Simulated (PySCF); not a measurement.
All runs: PySCF with density fitting, gas phase, non-relativistic, closed shells, each molecule at its own PBE0-D3(BJ)/def2-SVP geometry. Shieldings use GIAOs. All basis functions are spherical. Starting from PBE0/def2-SVP, one thing was changed at a time: the basis to 6-31G*, the basis to aug-cc-pVDZ, the basis to def2-TZVP.

Changes against PBE0/def2-SVP in 4 molecules:

```csv
molecule,changed to,mean 13C shielding (ppm),mean 1H shielding (ppm),HOMO energy (eV)
C=NCB(N)F,6-31G*,+2.5,+0.65,+0.10
C=NCB(N)F,aug-cc-pVDZ,-0.2,-0.39,-0.22
C=NCB(N)F,def2-TZVP,-13.0,-0.12,-0.21
C=C/C=N/[SiH2]N,6-31G*,+4.9,+0.60,+0.12
C=C/C=N/[SiH2]N,aug-cc-pVDZ,+0.1,-0.28,-0.16
C=C/C=N/[SiH2]N,def2-TZVP,-14.5,-0.13,-0.15
C=C(F)B(N)N,6-31G*,+3.9,+0.83,+0.19
C=C(F)B(N)N,aug-cc-pVDZ,+1.7,-0.26,-0.27
C=C(F)B(N)N,def2-TZVP,-14.5,+0.03,-0.24
C#C[SiH2][BH2-][NH3+],6-31G*,+5.0,+0.62,+0.17
C#C[SiH2][BH2-][NH3+],aug-cc-pVDZ,+1.4,-0.19,-0.08
C#C[SiH2][BH2-][NH3+],def2-TZVP,-13.6,-0.04,-0.07
```

For `CC[SiH2]S` the PBE0/def2-SVP run gave mean 13C shielding 183.8 ppm, mean 1H shielding 29.73 ppm, HOMO energy -7.16 eV. The changed runs lost their labels:

```tsv
run	mean 13C shielding (ppm)	mean 1H shielding (ppm)	HOMO energy (eV)
A	183.4	29.55	-7.27
B	174.9	29.63	-7.28
C	183.8	30.22	-7.19
```

Which run belongs to which change?

A: aug-cc-pVDZ; B: def2-TZVP; C: 6-31G*.

| run | change of mean 13C shielding (ppm), here / mean of the others | change of mean 1H shielding (ppm), here / mean of the others | change of HOMO energy (eV), here / mean of the others | next best match |
| --- | --- | --- | --- | --- |
| A | -0.4 / +0.7 | -0.18 / -0.28 | -0.11 / -0.18 | 6-31G* |
| B | -8.9 / -13.9 | -0.10 / -0.07 | -0.12 / -0.17 | aug-cc-pVDZ |
| C | 0.0 / +4.1 | +0.49 / +0.67 | -0.03 / +0.15 | aug-cc-pVDZ |

Each run is given to the change whose mean effect on the other molecules lies nearest, every quantity measured in units of its scatter between molecules.

Would one quantity have been enough? Give each run to the change with the nearest mean effect on that quantity alone.

mean 1H shielding: 3 of 3 runs rightly; mean 13C shielding: 2 of 3 runs rightly; HOMO energy: 1 of 3 runs rightly.

Only sets that this rule tells apart clearly are shown.

Wall times with 12 to 14 atoms in the input: PBE0/6-31G* NMR shielding (5 runs), 5.5 to 10 s each; PBE0/def2-SVP NMR shielding (5 runs), 6.4 to 12 s each; PBE0/aug-cc-pVDZ NMR shielding (5 runs), 14 to 29 s each; PBE0/def2-TZVP NMR shielding (5 runs), 15 to 33 s each. They ran on one thread of Arm Neoverse V1 or Arm Neoverse V2. Each time covers all that its run computed. The hosts were shared, so the times are rough.
